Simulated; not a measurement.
All-electron atom: Dy14+ in [Kr] 4d10 4f(5/2: 5, 7/2: 0) 5s1 (not the ground configuration).

Calculated with a radial shooting solver on a logarithmic mesh with Libxc functionals: Dirac Kohn-Sham, relativistic LDA (MacDonald-Vosko exchange, VWN5 correlation), spin-unpolarised, spherical densities, finite nucleus; Fermi nuclear charge, rms radius 5.2218 fm.

Energy parts (Ry):
part                       energy
total                 -24151.8496
kinetic                26408.6387
electron-nucleus      -58379.5326
Hartree                 8267.1962
exchange-correlation    -448.1519

Orbitals (lengths in bohr, moments of r in powers of bohr; <r^-3> diverges for s and p1/2; r(90%) holds 90 % of the orbital's charge):
[
 {"orbital": "1s1/2", "occ.": "2", "eigenvalue (Ry)": "-3935.056", "r(90%)": "0.0384", "<1/r>": "74.23", "<r^4>": "1.008e-06", "<r^-3>": "-"},
 {"orbital": "2s1/2", "occ.": "2", "eigenvalue (Ry)": "-674.0974", "r(90%)": "0.139", "<1/r>": "17.79", "<r^4>": "0.0001574", "<r^-3>": "-"},
 {"orbital": "2p1/2", "occ.": "2", "eigenvalue (Ry)": "-642.9276", "r(90%)": "0.123", "<1/r>": "17.78", "<r^4>": "0.00009661", "<r^-3>": "-"},
 {"orbital": "2p3/2", "occ.": "4", "eigenvalue (Ry)": "-584.7903", "r(90%)": "0.132", "<1/r>": "15.58", "<r^4>": "0.0001290", "<r^-3>": "10920"},
 {"orbital": "3s1/2", "occ.": "2", "eigenvalue (Ry)": "-167.2058", "r(90%)": "0.345", "<1/r>": "6.504", "<r^4>": "0.006023", "<r^-3>": "-"},
 {"orbital": "3p1/2", "occ.": "2", "eigenvalue (Ry)": "-153.4670", "r(90%)": "0.337", "<1/r>": "6.425", "<r^4>": "0.005422", "<r^-3>": "-"},
 {"orbital": "3p3/2", "occ.": "4", "eigenvalue (Ry)": "-141.3776", "r(90%)": "0.355", "<1/r>": "5.865", "<r^4>": "0.006723", "<r^-3>": "2351"},
 {"orbital": "3d3/2", "occ.": "4", "eigenvalue (Ry)": "-117.5427", "r(90%)": "0.327", "<1/r>": "5.751", "<r^4>": "0.004775", "<r^-3>": "398.7"},
 {"orbital": "3d5/2", "occ.": "6", "eigenvalue (Ry)": "-114.8895", "r(90%)": "0.333", "<1/r>": "5.613", "<r^4>": "0.005104", "<r^-3>": "351.7"},
 {"orbital": "4s1/2", "occ.": "2", "eigenvalue (Ry)": "-49.90890", "r(90%)": "0.750", "<1/r>": "2.768", "<r^4>": "0.1376", "<r^-3>": "-"},
 {"orbital": "4p1/2", "occ.": "2", "eigenvalue (Ry)": "-44.42175", "r(90%)": "0.770", "<1/r>": "2.670", "<r^4>": "0.1514", "<r^-3>": "-"},
 {"orbital": "4p3/2", "occ.": "4", "eigenvalue (Ry)": "-41.57929", "r(90%)": "0.809", "<1/r>": "2.482", "<r^4>": "0.1846", "<r^-3>": "555.5"},
 {"orbital": "4d3/2", "occ.": "4", "eigenvalue (Ry)": "-32.42547", "r(90%)": "0.860", "<1/r>": "2.295", "<r^4>": "0.2309", "<r^-3>": "83.09"},
 {"orbital": "4d5/2", "occ.": "6", "eigenvalue (Ry)": "-31.88504", "r(90%)": "0.872", "<1/r>": "2.250", "<r^4>": "0.2446", "<r^-3>": "72.47"},
 {"orbital": "4f5/2", "occ.": "5", "eigenvalue (Ry)": "-20.63881", "r(90%)": "0.988", "<1/r>": "1.920", "<r^4>": "0.3934", "<r^-3>": "13.68"},
 {"orbital": "4f7/2", "occ.": "0", "eigenvalue (Ry)": "-20.53904", "r(90%)": "0.994", "<1/r>": "1.906", "<r^4>": "0.4027", "<r^-3>": "13.28"},
 {"orbital": "5s1/2", "occ.": "1", "eigenvalue (Ry)": "-21.00348", "r(90%)": "1.50", "<1/r>": "1.286", "<r^4>": "2.229", "<r^-3>": "-"}
]

The highest occupied level is 4f5/2 at -280.81 eV. The electron density at the nucleus is 7.304e+05 e/bohr^3. The density falls to 0.001 e/bohr^3 at r = 2.00 bohr. Summed over all electrons, <r^2> = 11.31 bohr^2, which gives a Langevin (diamagnetic) susceptibility term of -8.96 x 10^-6 cm^3/mol.

Time and hardware: the run behind this took 0.14 s of wall time on one thread (processor not recorded).
